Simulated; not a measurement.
Reactions of `CNC1(O)C=N1`.

Calculated with an electronic-structure code (gas phase, PBE0-D4/def2-TZVP geometries, no zero-point term in ΔE). CCSD(T)/CBS is the MP2 limit (def2-TZVPP, def2-QZVPP) plus CCSD(T) − MP2 in def2-TZVPP, frozen cores. This one scheme is used for every species. DFT in def2-TZVPP. For Br outer-core shells are correlated without core-valence functions, which leaves a few kJ/mol of doubt a bond. Scalar relativity is left out up to krypton. One conformer a species, not always the lowest.

```json
{"reaction": "`CNC1(O)C=N1` → `N/C=N\\CC=O`", "CCSD(T)/CBS(def2) (kJ/mol)": "-155"}
{"reaction": "`CNC1(O)C=N1` + `OB(O)Br` → `COB(O)Br` + `NC1(O)C=N1`", "CCSD(T)/CBS(def2) (kJ/mol)": "?"}
{"reaction": "`CNC1(O)C=N1` + CH₄ → `CC1(O)C=N1` + CH₃NH₂", "CCSD(T)/CBS(def2) (kJ/mol)": "-2"}
{"reaction": "`CNC1(O)C=N1` → `CN=C(O)C=N`", "CCSD(T)/CBS(def2) (kJ/mol)": "-138"}
```

Fill in the missing values. (Best estimate.)

The program gave: `CNC1(O)C=N1` + `OB(O)Br` → `COB(O)Br` + `NC1(O)C=N1`: +20.0 kJ/mol.

Largest T1 diagnostic: 0.015, for `N/C=N\CC=O`.

Wall-clock times of runs on species here (5 to 12 atoms): PBE0-D4/def2-TZVPP single point (9 runs), 0.25 to 3.6 s each; CCSD(T)/def2-TZVPP single point (9 runs), 0.55 s to 5 min each. They ran on 2 to 4 threads of Arm Neoverse V1 or Arm Neoverse V2 (where recorded). Some hosts were shared, and the program was a development build.
